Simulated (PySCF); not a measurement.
C$_{2}$H$_{6}$O$_{2}$, charge +1, doublet, geometry from GFN2-xTB (a state made from the parent by changing its charge; the spin is typed, not shown lowest), with bond 9-3 at 2.0 times its length; PySCF with PBE0/STO-3G.

Here is a job for PySCF.
```python
from pyscf import gto, scf, dft

mol = gto.M(
    atom='''
O     1.25431515   -0.28807363    0.47898233
C     0.64901850    0.65692133   -0.31971060
C    -0.83732322    0.33299899   -0.41881992
O    -1.23504199   -0.76109848    0.26406074
H     2.20557599   -0.14585560    0.58824908
H     0.79090590    1.68297447    0.07548486
H     1.10066030    0.69215706   -1.33157751
H    -1.46545157    1.19793153   -0.09913407
H    -1.48516336    0.11671025   -2.54318632
H    -0.49480433   -1.19820709    0.73481933
''',
    basis='sto-3g',
    charge=1,
    spin=1,
    verbose=4,
)

mf = dft.UKS(mol)
mf.xc = 'pbe0'
mf.diis_space = 2
mf.kernel()
mf.analyze()
```

It wrote (shortened):

```
PySCF version 2.14.0

[INPUT] verbose = 4
[INPUT] num. atoms = 10
[INPUT] num. electrons = 33
[INPUT] charge = 1
[INPUT] spin (= nelec alpha-beta = 2S) = 1
[INPUT] symmetry False subgroup None
[INPUT] Mole.unit = angstrom
[INPUT] Symbol           X                Y                Z      unit          X                Y                Z       unit  Magmom
[...]
nuclear repulsion = 132.693398275047
number of shells = 18
number of NR pGTOs = 78
number of NR cGTOs = 26
basis = sto-3g
ecp = {}

******** <class 'pyscf.dft.uks.UKS'> ********
method = UKS
initial guess = minao
damping factor = 0
level_shift factor = 0
DIIS = <class 'pyscf.scf.diis.CDIIS'>
diis_start_cycle = 1
diis_space = 2
diis_damp = 0
SCF conv_tol = 1e-09
SCF conv_tol_grad = None
SCF max_cycles = 50
direct_scf = True
direct_scf_tol = 1e-13
number electrons alpha = 17  beta = 16
XC library pyscf.dft.libxc version 7.1.2
    S. Lehtola, C. Steigemann, M. J. T. Oliveira, and M. A. L. Marques,  SoftwareX 7, 1–5 (2018)
XC functionals = pbe0
    C. Adamo and V. Barone,  J. Chem. Phys. 110, 6158 (1999)
    M. Ernzerhof and G. E. Scuseria,  J. Chem. Phys. 110, 5029 (1999)
radial grids:
    Treutler-Ahlrichs [JCP 102, 346 (1995); DOI:10.1063/1.469408] (M4) radial grids

becke partition: Becke, JCP 88, 2547 (1988); DOI:10.1063/1.454033
pruning grids: <function nwchem_prune>
grids dens level: 3
symmetrized grids: False
atomic radii adjust function: <function treutler_atomic_radii_adjust>
small_rho_cutoff = 0
Set gradient conv threshold to 3.16228e-05
tot grids = 115248
init E= -227.242896544303

cycle= 1 E= -226.405827233856  delta_E= 0.837  |g|= 0.441  |ddm|= 2.66
cycle= 2 E= -224.950541841822  delta_E= 1.46  |g|= 1.28  |ddm|= 2.37
cycle= 3 E= -226.412537612731  delta_E= -1.46  |g|= 0.47  |ddm|= 2.22
cycle= 4 E= -226.324025867522  delta_E= 0.0885  |g|= 0.564  |ddm|=  1.2
cycle= 5 E= -225.396461624269  delta_E= 0.928  |g|= 1.12  |ddm|=  2.1
cycle= 6 E= -225.613888157255  delta_E= -0.217  |g|= 1.19  |ddm|= 2.25
cycle= 7 E= -225.842710709707  delta_E= -0.229  |g|= 0.961  |ddm|= 2.16
cycle= 8 E= -224.508583462865  delta_E= 1.33  |g|= 1.38  |ddm|= 2.69
cycle= 9 E= -225.261722471959  delta_E= -0.753  |g|= 1.36  |ddm|= 2.63
cycle= 10 E= -225.64912157795  delta_E= -0.387  |g|= 1.07  |ddm|=  2.4
cycle= 11 E= -224.249196467443  delta_E=  1.4  |g|= 1.53  |ddm|= 2.86
cycle= 12 E= -225.107764565179  delta_E= -0.859  |g|= 1.43  |ddm|= 2.74
cycle= 13 E= -225.58411135594  delta_E= -0.476  |g|=  1.1  |ddm|= 2.53
cycle= 14 E= -224.231248547796  delta_E= 1.35  |g|= 1.54  |ddm|= 2.88
cycle= 15 E= -225.007679076632  delta_E= -0.776  |g|= 1.48  |ddm|= 2.78
cycle= 16 E= -225.560735174891  delta_E= -0.553  |g|= 1.11  |ddm|= 2.58
cycle= 17 E= -224.185131306586  delta_E= 1.38  |g|= 1.57  |ddm|= 2.91
cycle= 18 E= -224.994592515094  delta_E= -0.809  |g|= 1.48  |ddm|=  2.8
cycle= 19 E= -225.551541972057  delta_E= -0.557  |g|= 1.12  |ddm|=  2.6
cycle= 20 E= -224.189232248519  delta_E= 1.36  |g|= 1.57  |ddm|= 2.91
cycle= 21 E= -224.977009175851  delta_E= -0.788  |g|= 1.49  |ddm|=  2.8
cycle= 22 E= -225.548483969052  delta_E= -0.571  |g|= 1.12  |ddm|=  2.6
cycle= 23 E= -224.178890384216  delta_E= 1.37  |g|= 1.57  |ddm|= 2.91
cycle= 24 E= -224.977831473094  delta_E= -0.799  |g|= 1.49  |ddm|= 2.81
cycle= 25 E= -225.547104898999  delta_E= -0.569  |g|= 1.12  |ddm|= 2.61
cycle= 26 E= -224.181702496433  delta_E= 1.37  |g|= 1.57  |ddm|= 2.91
cycle= 27 E= -224.973953099418  delta_E= -0.792  |g|= 1.49  |ddm|= 2.81
cycle= 28 E= -225.54671102289  delta_E= -0.573  |g|= 1.12  |ddm|= 2.61
cycle= 29 E= -224.178958606693  delta_E= 1.37  |g|= 1.57  |ddm|= 2.91
cycle= 30 E= -224.974873735224  delta_E= -0.796  |g|= 1.49  |ddm|= 2.81
cycle= 31 E= -225.546490238078  delta_E= -0.572  |g|= 1.12  |ddm|= 2.61
cycle= 32 E= -224.180083417084  delta_E= 1.37  |g|= 1.57  |ddm|= 2.91
cycle= 33 E= -224.973867510048  delta_E= -0.794  |g|= 1.49  |ddm|= 2.81
cycle= 34 E= -225.546448129439  delta_E= -0.573  |g|= 1.12  |ddm|= 2.61
[...]
cycle= 38 E= -224.179675575679  delta_E= 1.37  |g|= 1.57  |ddm|= 2.91
cycle= 39 E= -224.973967149825  delta_E= -0.794  |g|= 1.49  |ddm|= 2.81
cycle= 40 E= -225.546407506581  delta_E= -0.572  |g|= 1.12  |ddm|= 2.61
cycle= 41 E= -224.179428435224  delta_E= 1.37  |g|= 1.57  |ddm|= 2.91
cycle= 42 E= -224.974106060973  delta_E= -0.795  |g|= 1.49  |ddm|= 2.81
cycle= 43 E= -225.546399426175  delta_E= -0.572  |g|= 1.12  |ddm|= 2.61
cycle= 44 E= -224.179560156521  delta_E= 1.37  |g|= 1.57  |ddm|= 2.91
cycle= 45 E= -224.974017410724  delta_E= -0.794  |g|= 1.49  |ddm|= 2.81
cycle= 46 E= -225.546400658846  delta_E= -0.572  |g|= 1.12  |ddm|= 2.61
cycle= 47 E= -224.179482041909  delta_E= 1.37  |g|= 1.57  |ddm|= 2.91
cycle= 48 E= -224.974064118726  delta_E= -0.795  |g|= 1.49  |ddm|= 2.81
cycle= 49 E= -225.546398694166  delta_E= -0.572  |g|= 1.12  |ddm|= 2.61
cycle= 50 E= -224.179525191972  delta_E= 1.37  |g|= 1.57  |ddm|= 2.91
SCF not converged.
SCF energy = -224.179525191972 after 50 cycles  <S^2> = 0.75000743  2S+1 = 2.0000074
**** SCF Summaries ****
Total Energy =                        -224.179525191971834
Nuclear Repulsion Energy =             132.693398275046661
One-electron Energy =                 -560.665141777764802
Two-electron Energy =                  203.792218310746335
Two-electron Coulomb Energy =          233.251537491659803
DFT Exchange-Correlation Energy =      -29.459319180913468
**** MO energy ****
                             alpha | beta                alpha | beta
[...]
To work with the spin densities directly, `use mulliken_meta_spin()` only printing them here.

 ** Mulliken spin pop alpha/beta on meta-lowdin orthogonal AOs **
 ** Mulliken Spin Density (per AO)  **
spin_pop of  0 O 1s       -0.00000
spin_pop of  0 O 2s       -0.00006
spin_pop of  0 O 2px      -0.00009
spin_pop of  0 O 2py      -0.00018
spin_pop of  0 O 2pz       0.00001
spin_pop of  1 C 1s       -0.00000
spin_pop of  1 C 2s       -0.00016
spin_pop of  1 C 2px      -0.00045
spin_pop of  1 C 2py      -0.00015
spin_pop of  1 C 2pz      -0.00014
spin_pop of  2 C 1s        0.00000
spin_pop of  2 C 2s        0.00478
spin_pop of  2 C 2px       0.00164
spin_pop of  2 C 2py       0.00129
spin_pop of  2 C 2pz       0.01451
spin_pop of  3 O 1s        0.00000
spin_pop of  3 O 2s        0.00020
spin_pop of  3 O 2px      -0.00008
spin_pop of  3 O 2py      -0.00033
spin_pop of  3 O 2pz       0.00028
spin_pop of  4 H 1s       -0.00005
spin_pop of  5 H 1s        0.00039
spin_pop of  6 H 1s        0.00099
spin_pop of  7 H 1s       -0.00055
spin_pop of  8 H 1s        0.97791
spin_pop of  9 H 1s        0.00024
 ** Mulliken Spin Density (per atom)  **
spin density of  0 O =     -0.00032
spin density of  1 C =     -0.00090
spin density of  2 C =      0.02223
spin density of  3 O =      0.00007
spin density of  4 H =     -0.00005
spin density of  5 H =      0.00039
spin density of  6 H =      0.00099
spin density of  7 H =     -0.00055
spin density of  8 H =      0.97791
spin density of  9 H =      0.00024
 ** Mulliken pop alpha/beta on meta-lowdin orthogonal AOs **
 ** Mulliken pop       alpha | beta **
[...]
In total            17.00000 | 16.00000
 ** Mulliken atomic charges   ( Nelec_alpha | Nelec_beta ) **
charge of  0O =      2.25667  (     2.87151      2.87183 )
charge of  1C =     -0.09693  (     3.04802      3.04891 )
charge of  2C =     -1.18271  (     3.60247      3.58024 )
charge of  3O =     -0.70047  (     4.35027      4.35020 )
charge of  4H =      0.04487  (     0.47754      0.47759 )
charge of  5H =      0.10606  (     0.44717      0.44678 )
charge of  6H =      0.09146  (     0.45476      0.45377 )
charge of  7H =      0.19884  (     0.40030      0.40086 )
charge of  8H =     -0.02105  (     0.99948      0.02157 )
charge of  9H =      0.30326  (     0.34849      0.34825 )

WARN: System has nonzero charge 1; the dipole moment is origin-dependent.
Location of origin: [0. 0. 0.]

Dipole moment(X, Y, Z, Debye): 22.68825, -1.58157,  8.84647
```

The run did not converge; its last values are not results.
